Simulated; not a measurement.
Reactions of `C[N](C)[Mo]([OH])(=[S])=[S]`.

Program: an electronic-structure code. Geometries: PBE0-D4/def2-TZVP. ΔE: electronic, gas phase. CBS: MP2 limit from def2 TZ/QZ plus the TZ coupled-cluster correction, frozen cores. This one scheme is used for every species. Functionals use def2-TZVPP. Elements past krypton have def2 core potentials. For Ga, Mo outer-core shells are correlated without core-valence functions, which leaves a few kJ/mol of doubt a bond. Scalar relativity is left out up to krypton. One conformer a species, not always the lowest.

```csv
reaction,RPA@PBE/def2-TZVPP (kJ/mol)
`C[N](C)[Mo]([OH])(=[S])=[S]` + CH₄ → `[CH3][Mo]([OH])(=[S])=[S]` + `CNC`,104
`C[N](C)[Mo]([OH])(=[S])=[S]` + `[Cl][GaH2]` → `[OH][Mo](=[S])(=[S])[Cl]` + `C[N](C)[GaH2]`,36
`C[N](C)[Mo]([OH])(=[S])=[S]` + HCl → `[OH][Mo](=[S])(=[S])[Cl]` + `CNC`,-25
`C[N](C)[Mo]([OH])(=[S])=[S]` + NH₃ → `[NH2][Mo]([OH])(=[S])=[S]` + `CNC`,28
`C[N](C)[Mo]([OH])(=[S])=[S]` + `[NH2][Ga]([NH2])[OH]` → `[OH][Mo]([OH])(=[S])=[S]` + `C[N](C)[Ga]([NH2])[NH2]`,33
`C[N](C)[Mo]([OH])(=[S])=[S]` + H₂O → `[OH][Mo]([OH])(=[S])=[S]` + `CNC`,8
`C[N](C)[Mo]([OH])(=[S])=[S]` + H–F → `[OH][Mo]([F])(=[S])=[S]` + `CNC`,-12
```

Question: Give the CCSD(T)/CBS values in the same order. (Estimate.)

Answer: Computed: 103, 39, -29, 30, 36, 15, -4 kJ/mol.

Largest T1 diagnostic: 0.025, for `[CH3][Mo]([OH])(=[S])=[S]`, so its coupled-cluster energy is less sure.

Wall times of runs on species here (2 to 16 atoms): PBE0-D4/def2-TZVPP single point (16 runs), 0.15 to 24 s each on 2 to 4 threads, plus one NVIDIA H100 GPU for 2 of the runs; PBE0-D4/def2-TZVP vibrational analysis (16 runs), 0.8 s to 4.1 min each on 2 to 4 threads, plus one NVIDIA H100 GPU for 2 of the runs. They ran on various AMD EPYC and Arm Neoverse processors (where recorded). Some hosts and some GPUs were shared, and the program was a development build.
